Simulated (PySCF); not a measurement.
Unknowns

Level of theory: PBE0/pcSseg-1 with gauge-including orbitals, geometry from GFN2-xTB, in PySCF (one computed conformer, non-relativistic, gas phase, averaged over atoms made equivalent by symmetry, fast rotation or ring inversion).

Referencing at the same level of theory: ¹H, ¹³C against TMS. Where no couplings were computed, multiplicities follow the n + 1 count of equivalent neighbours, and m marks all less simple cases (inequivalent or close neighbours, rings, F or P nearby). Acid and N–H amide carbonyl carbons lie up to 10 ppm further downfield in solution (hydrogen bonding). Shifts are as computed. Against solution values, carbons near 30 ppm lie about +3 ppm off and those near 130 ppm about +5 ppm. Of 1211 compounds with measured shifts, 218 miss one by over three times the rms of a fit or turn the order of signals round; such compounds aren't used in these exercises. OH and NH positions are gas-phase values without hydrogen bonding to other molecules.

**Question.** C₄H₉NO₂. ¹H NMR (400 MHz, computed): δ 5.72 (br, 1H), 3.86 (s, 2H), 3.38 (s, 3H), 3.12 (d, 3H). ¹³C{¹H} NMR (computed): δ 169.7, 77.1, 60.0, 25.5. What is it?

**Answer.** SMILES CNC(=O)COC. The formula gives 1 degree of unsaturation (no ring in the answer). 4 carbon signals for 4 carbons: no two carbons are equivalent. Carbon types of the structure: 1 × C, 1 × CH2, 2 × CH3, leaving 1 H on heteroatoms. δC 169.7: amide carbonyl carbon; it is a carbonyl in resonance with an O or N lone pair, the region of acids, esters and amides. δC 77.1: sp3 CH2 bonded to O, α to a carbonyl; deshielded by the electronegative neighbour. δC 60.0: methyl carbon bonded to O; the inductive effect lowers its shielding. δH 5.72: hydrogen on an amide-type nitrogen; exchangeable, gas-phase position.

This is the structure that produced the data.

**Question.** C₈H₁₆N₂. ¹H NMR (400 MHz, computed): δ 6.20 (d, 1H), 3.37 (m, 1H), 3.02 (s, 3H), 2.82 (m, 1H), 2.76 (m, 1H), 0.90 (s, 9H). ¹³C{¹H} NMR (computed): δ 137.3, 62.2, 56.5, 42.2, 35.8, 28.4. What is it?

**Answer.** `CN1C[C@@H](C(C)(C)C)C=N1`. The formula gives 2 degrees of unsaturation (1 ring in the answer). 6 carbon signals for 8 carbons: some carbons are equivalent by symmetry or fast rotation. Carbon types of the structure: 1 × C, 2 × CH, 1 × CH2, 4 × CH3, which accounts for all hydrogens. δC 137.3: C=N carbon. δC 62.2: sp3 CH in a ring. δC 35.8: quaternary sp3 carbon; saturated and bonded to C and H only. δC 28.4: methyl carbon; saturated and bonded to C and H only.

This is the structure that produced the data.

Cost: of two timed runs behind this (PBE0/pcSseg-1 NMR shielding; inputs of 16 to 26 atoms), the shorter needed 18 s of wall time and the longer 80 s, on one thread of Arm Neoverse V1 or Arm Neoverse V2. The hosts were shared, so the times are rough.
